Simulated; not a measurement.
Question: The mean radii <r> (bohr) of the occupied orbitals of an atom or ion are listed with their occupations. All-electron calculation, Dirac Kohn-Sham, PBE, spin-unpolarised, spherical densities, point nucleus. Program: a radial shooting solver on a logarithmic mesh with Libxc functionals.

orbital  occ.      <r>
1s1/2       2  0.01320
2s1/2       2  0.05462
2p1/2       2  0.04412
2p3/2       4  0.05464
3s1/2       2   0.1424
3p1/2       2   0.1336
3p3/2       4   0.1525
3d3/2       4   0.1313
3d5/2       6   0.1369
4s1/2       2   0.3089
4p1/2       2   0.3069
4p3/2       4   0.3440
4d3/2       4   0.3398
4d5/2       6   0.3508
4f5/2       6   0.3379
4f7/2       8   0.3433
5s1/2       2   0.6397
5p1/2       2   0.6639
5p3/2       4   0.7433
5d3/2       4   0.8270
5d5/2       6   0.8549
6s1/2       2    1.403
6p1/2       2    1.558
6p3/2       4    1.779
5f5/2       5    1.285

Name the element and its charge. Open shells, if any, fill j = l - 1/2 first.

Answer: Z = 94, plutonium, charge +3: Pu3+ in [Rn] 5f5. The 1s radius gives Z: for a bare nucleus <r> = (2 gamma + 1)/(2Z) with gamma = sqrt(1 - (Z/c)^2), 0.01306 bohr for Z = 94, and screening makes it slightly larger (0.01320 here). The occupations add up to 91, and the charge is Z minus that.

Run time: the run behind this needed 0.24 s on one thread (processor not recorded).
